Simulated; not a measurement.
**Molecular dynamics of BF2H2N**

Input:

```yaml
crystal:
  periodic: [false, false, false]
  atoms:
    - { symbol: B, position_ang: [0.0, 0.0, 0.078726] }
    - { symbol: "N", position_ang: [0.0, 0.0, 1.482637] }
    - { symbol: H, position_ang: [-0.852816, -0.097577, 2.029823] }
    - { symbol: H, position_ang: [0.852816, 0.097577, 2.029823] }
    - { symbol: F, position_ang: [1.141021, 0.130576, -0.615505] }
    - { symbol: F, position_ang: [-1.141021, -0.130576, -0.615505] }
basis:
  gaussian: { orbitals: def2-SVP }
hamiltonian:
  xc: pbe
md:
  timestep: 0.5
  n_steps: 100
  ensemble: nvt_nose_hoover
  temperature: 700.0
  initial_velocities: maxwell_boltzmann
  seed: 87086
  masses: [{ species: H, mass: 10.0 }]
```

Launched with:

```bash
$ dft run input.yaml --threads 1 --pin off --max-ram 2048MiB --backend cpu --events-out ev --progress --plain --runs-dir out
```

It starts from a relaxed structure.

Output, in part (one step line in 2, the closing report, with atoms numbered from 0):

```
md step     0: t =     0.00 fs  T =   700.0 K  F+E_penalty+E_count = -7623.32188771 eV  E_kin = 0.361928 eV  conserved = -7622.95995971 eV  (27 SCF iters)
md step     2: t =     1.00 fs  T =   689.8 K  F+E_penalty+E_count = -7623.31658698 eV  E_kin = 0.356643 eV  conserved = -7622.95994441 eV  (28 SCF iters)
md step     4: t =     2.00 fs  T =   661.0 K  F+E_penalty+E_count = -7623.30164598 eV  E_kin = 0.341743 eV  conserved = -7622.95990484 eV  (28 SCF iters)
md step     6: t =     3.00 fs  T =   618.2 K  F+E_penalty+E_count = -7623.27950472 eV  E_kin = 0.319658 eV  conserved = -7622.95985299 eV  (28 SCF iters)
md step     8: t =     4.00 fs  T =   567.9 K  F+E_penalty+E_count = -7623.25340040 eV  E_kin = 0.293617 eV  conserved = -7622.95980172 eV  (27 SCF iters)
md step    10: t =     5.00 fs  T =   516.1 K  F+E_penalty+E_count = -7623.22654913 eV  E_kin = 0.266826 eV  conserved = -7622.95976236 eV  (28 SCF iters)
md step    12: t =     6.00 fs  T =   467.6 K  F+E_penalty+E_count = -7623.20143190 eV  E_kin = 0.241762 eV  conserved = -7622.95974184 eV  (28 SCF iters)
md step    14: t =     7.00 fs  T =   425.0 K  F+E_penalty+E_count = -7623.17935164 eV  E_kin = 0.219727 eV  conserved = -7622.95974160 eV  (28 SCF iters)
md step    16: t =     8.00 fs  T =   388.3 K  F+E_penalty+E_count = -7623.16034265 eV  E_kin = 0.200760 eV  conserved = -7622.95975732 eV  (28 SCF iters)
md step    18: t =     9.00 fs  T =   355.7 K  F+E_penalty+E_count = -7623.14343031 eV  E_kin = 0.183894 eV  conserved = -7622.95978042 eV  (28 SCF iters)
md step    20: t =    10.00 fs  T =   324.3 K  F+E_penalty+E_count = -7623.12716059 eV  E_kin = 0.167685 eV  conserved = -7622.95980064 eV  (28 SCF iters)
md step    22: t =    11.00 fs  T =   291.8 K  F+E_penalty+E_count = -7623.11025666 eV  E_kin = 0.150864 eV  conserved = -7622.95980855 eV  (28 SCF iters)
md step    24: t =    12.00 fs  T =   257.1 K  F+E_penalty+E_count = -7623.09222328 eV  E_kin = 0.132939 eV  conserved = -7622.95979767 eV  (28 SCF iters)
md step    26: t =    13.00 fs  T =   221.6 K  F+E_penalty+E_count = -7623.07371708 eV  E_kin = 0.114562 eV  conserved = -7622.95976861 eV  (28 SCF iters)
md step    28: t =    14.00 fs  T =   188.6 K  F+E_penalty+E_count = -7623.05653372 eV  E_kin = 0.097520 eV  conserved = -7622.95972831 eV  (28 SCF iters)
md step    30: t =    15.00 fs  T =   163.0 K  F+E_penalty+E_count = -7623.04317392 eV  E_kin = 0.084299 eV  conserved = -7622.95968845 eV  (28 SCF iters)
md step    32: t =    16.00 fs  T =   149.6 K  F+E_penalty+E_count = -7623.03609370 eV  E_kin = 0.077346 eV  conserved = -7622.95966256 eV  (28 SCF iters)
md step    34: t =    17.00 fs  T =   151.3 K  F+E_penalty+E_count = -7623.03688732 eV  E_kin = 0.078251 eV  conserved = -7622.95965989 eV  (28 SCF iters)
md step    36: t =    18.00 fs  T =   168.6 K  F+E_penalty+E_count = -7623.04571993 eV  E_kin = 0.087191 eV  conserved = -7622.95968185 eV  (28 SCF iters)
md step    38: t =    19.00 fs  T =   198.9 K  F+E_penalty+E_count = -7623.06124008 eV  E_kin = 0.102836 eV  conserved = -7622.95972142 eV  (28 SCF iters)
md step    40: t =    20.00 fs  T =   237.4 K  F+E_penalty+E_count = -7623.08100117 eV  E_kin = 0.122763 eV  conserved = -7622.95976641 eV  (28 SCF iters)
md step    42: t =    21.00 fs  T =   278.9 K  F+E_penalty+E_count = -7623.10220152 eV  E_kin = 0.144193 eV  conserved = -7622.95980480 eV  (28 SCF iters)
md step    44: t =    22.00 fs  T =   318.6 K  F+E_penalty+E_count = -7623.12243654 eV  E_kin = 0.164735 eV  conserved = -7622.95982859 eV  (28 SCF iters)
md step    46: t =    23.00 fs  T =   353.7 K  F+E_penalty+E_count = -7623.14019324 eV  E_kin = 0.182875 eV  conserved = -7622.95983621 eV  (28 SCF iters)
md step    48: t =    24.00 fs  T =   383.1 K  F+E_penalty+E_count = -7623.15495861 eV  E_kin = 0.198094 eV  conserved = -7622.95983179 eV  (28 SCF iters)
md step    50: t =    25.00 fs  T =   407.4 K  F+E_penalty+E_count = -7623.16698187 eV  E_kin = 0.210627 eV  conserved = -7622.95982236 eV  (27 SCF iters)
md step    52: t =    26.00 fs  T =   427.5 K  F+E_penalty+E_count = -7623.17684971 eV  E_kin = 0.221051 eV  conserved = -7622.95981457 eV  (28 SCF iters)
md step    54: t =    27.00 fs  T =   444.6 K  F+E_penalty+E_count = -7623.18506686 eV  E_kin = 0.229862 eV  conserved = -7622.95981226 eV  (28 SCF iters)
md step    56: t =    28.00 fs  T =   458.8 K  F+E_penalty+E_count = -7623.19178750 eV  E_kin = 0.237210 eV  conserved = -7622.95981660 eV  (28 SCF iters)
md step    58: t =    29.00 fs  T =   469.6 K  F+E_penalty+E_count = -7623.19674553 eV  E_kin = 0.242826 eV  conserved = -7622.95982584 eV  (27 SCF iters)
md step    60: t =    30.00 fs  T =   476.0 K  F+E_penalty+E_count = -7623.19934992 eV  E_kin = 0.246117 eV  conserved = -7622.95983714 eV  (28 SCF iters)
md step    62: t =    31.00 fs  T =   476.4 K  F+E_penalty+E_count = -7623.19886444 eV  E_kin = 0.246342 eV  conserved = -7622.95984750 eV  (28 SCF iters)
md step    64: t =    32.00 fs  T =   469.6 K  F+E_penalty+E_count = -7623.19460555 eV  E_kin = 0.242810 eV  conserved = -7622.95985399 eV  (28 SCF iters)
md step    66: t =    33.00 fs  T =   454.6 K  F+E_penalty+E_count = -7623.18612816 eV  E_kin = 0.235067 eV  conserved = -7622.95985486 eV  (28 SCF iters)
md step    68: t =    34.00 fs  T =   431.4 K  F+E_penalty+E_count = -7623.17338414 eV  E_kin = 0.223053 eV  conserved = -7622.95984752 eV  (28 SCF iters)
md step    70: t =    35.00 fs  T =   400.8 K  F+E_penalty+E_count = -7623.15683793 eV  E_kin = 0.207220 eV  conserved = -7622.95983182 eV  (28 SCF iters)
md step    72: t =    36.00 fs  T =   364.7 K  F+E_penalty+E_count = -7623.13748100 eV  E_kin = 0.188546 eV  conserved = -7622.95980973 eV  (27 SCF iters)
md step    74: t =    37.00 fs  T =   325.7 K  F+E_penalty+E_count = -7623.11669996 eV  E_kin = 0.168403 eV  conserved = -7622.95978567 eV  (28 SCF iters)
md step    76: t =    38.00 fs  T =   286.8 K  F+E_penalty+E_count = -7623.09599682 eV  E_kin = 0.148284 eV  conserved = -7622.95976524 eV  (28 SCF iters)
md step    78: t =    39.00 fs  T =   250.4 K  F+E_penalty+E_count = -7623.07664270 eV  E_kin = 0.129455 eV  conserved = -7622.95975293 eV  (26 SCF iters)
md step    80: t =    40.00 fs  T =   217.9 K  F+E_penalty+E_count = -7623.05940589 eV  E_kin = 0.112685 eV  conserved = -7622.95974980 eV  (28 SCF iters)
md step    82: t =    41.00 fs  T =   189.9 K  F+E_penalty+E_count = -7623.04448854 eV  E_kin = 0.098184 eV  conserved = -7622.95975272 eV  (28 SCF iters)
md step    84: t =    42.00 fs  T =   165.9 K  F+E_penalty+E_count = -7623.03172295 eV  E_kin = 0.085796 eV  conserved = -7622.95975589 eV  (28 SCF iters)
md step    86: t =    43.00 fs  T =   145.8 K  F+E_penalty+E_count = -7623.02094925 eV  E_kin = 0.075373 eV  conserved = -7622.95975223 eV  (28 SCF iters)
md step    88: t =    44.00 fs  T =   129.9 K  F+E_penalty+E_count = -7623.01239851 eV  E_kin = 0.067154 eV  conserved = -7622.95973943 eV  (28 SCF iters)
md step    90: t =    45.00 fs  T =   119.8 K  F+E_penalty+E_count = -7623.00686449 eV  E_kin = 0.061940 eV  conserved = -7622.95971981 eV  (28 SCF iters)
md step    92: t =    46.00 fs  T =   117.9 K  F+E_penalty+E_count = -7623.00554768 eV  E_kin = 0.060939 eV  conserved = -7622.95970099 eV  (28 SCF iters)
md step    94: t =    47.00 fs  T =   126.3 K  F+E_penalty+E_count = -7623.00960242 eV  E_kin = 0.065320 eV  conserved = -7622.95969164 eV  (28 SCF iters)
md step    96: t =    48.00 fs  T =   146.3 K  F+E_penalty+E_count = -7623.01958605 eV  E_kin = 0.075663 eV  conserved = -7622.95969842 eV  (28 SCF iters)
md step    98: t =    49.00 fs  T =   177.1 K  F+E_penalty+E_count = -7623.03506688 eV  E_kin = 0.091571 eV  conserved = -7622.95972168 eV  (28 SCF iters)
md step   100: t =    50.00 fs  T =   215.9 K  F+E_penalty+E_count = -7623.05459361 eV  E_kin = 0.111630 eV  conserved = -7622.95975548 eV  (26 SCF iters)
Total energy: -7623.05462056 eV, -280.1420902136 hartree
Atom 0 at    -0.003012    -0.054197     0.144392 Å, force    -0.634443     0.359837    -1.636543 eV/Å
Atom 1 at    -0.013164    -0.100100     1.531097 Å, force     1.161659     0.270868    -0.267976 eV/Å
Atom 2 at    -0.853661    -0.212268     2.081148 Å, force    -0.016550     0.225521     0.407555 eV/Å
Atom 3 at     0.856712     0.322120     1.895049 Å, force    -0.677487    -0.482420     0.662388 eV/Å
Atom 4 at     1.087999     0.094341    -0.607625 Å, force     1.222035     0.035201     0.455427 eV/Å
Atom 5 at    -1.078186    -0.047524    -0.652552 Å, force    -1.055213    -0.409007     0.379149 eV/Å
Dipole moment:    -0.009277     0.052154     0.611699 e Å
```

All steps were run. The conserved energy stayed within 0.051 meV per atom of its start (net change 0.034 meV per atom), so the integration is sound. The mean temperature of the second half is 57 % below the set value. A run of 0.05 ps of so small a system gives no equilibrium averages.

The same pairs are bonded in the first frame and the last. Pairs count as bonded within 1.25 times the sum of covalent radii (0.12 Å more for H–H).

Last frame:

```xyz
6
Properties=species:S:1:pos:R:3
B -0.003 -0.054 0.144
N -0.013 -0.100 1.531
H -0.854 -0.212 2.081
H 0.857 0.322 1.895
F 1.088 0.094 -0.608
F -1.078 -0.048 -0.653
```

Run time: 2.2 min on 1 thread of Arm Neoverse V1, with other jobs on the host, peak memory 0.1 GiB.
